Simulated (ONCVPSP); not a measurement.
# Pseudopotential generation for Cs (Z = 55): ONCV, PBEsol, scalar-relativistic.

* Element: Cs
* Generator: ONCVPSP 4.0.1
* Type: optimised norm-conserving Vanderbilt (ONCV)
* Functional: PBEsol
* Relativity: scalar-relativistic
* Frozen core: [Xe]
* Valence charge: 1
* Reference configuration: 6s1
* Partial waves: 6s: rc 3.65 bohr, ncon 4, nbas 7, qcut 1.4 1/bohr, local; p scattering state at 0.05 Ha: rc 3.65 bohr, ncon 4, nbas 8, qcut 2.3 1/bohr, 2 projectors, debl 0.9 Ha; d scattering state at 0.14 Ha: rc 3.70 bohr, ncon 3, nbas 6, qcut 2.9 1/bohr, 2 projectors, debl 3.4 Ha
* Local potential: the s channel
* Core correction: Teter function, fcfact 5.5, rcfact 1.8

All-electron outer shells of the reference configuration (PBEsol, scalar-relativistic, ld1.x):

```csv
shell,level (eV),outermost node (bohr),outermost maximum (bohr)
6s,-2.08,2.11,4.80
```

Task: Does the generator finish with these settings?

Result: No. ONCVPSP 4.0.1 stopped with "optimize: ERROR ps0norm > uunorm, code will stop": the continuity conditions at rc already need more norm inside rc than the all-electron wave has, so norm conservation cannot be met. It happened in the s channel.

Run time: the ONCVPSP run behind this lasted 0.53 s of wall time on one thread (processor not recorded).
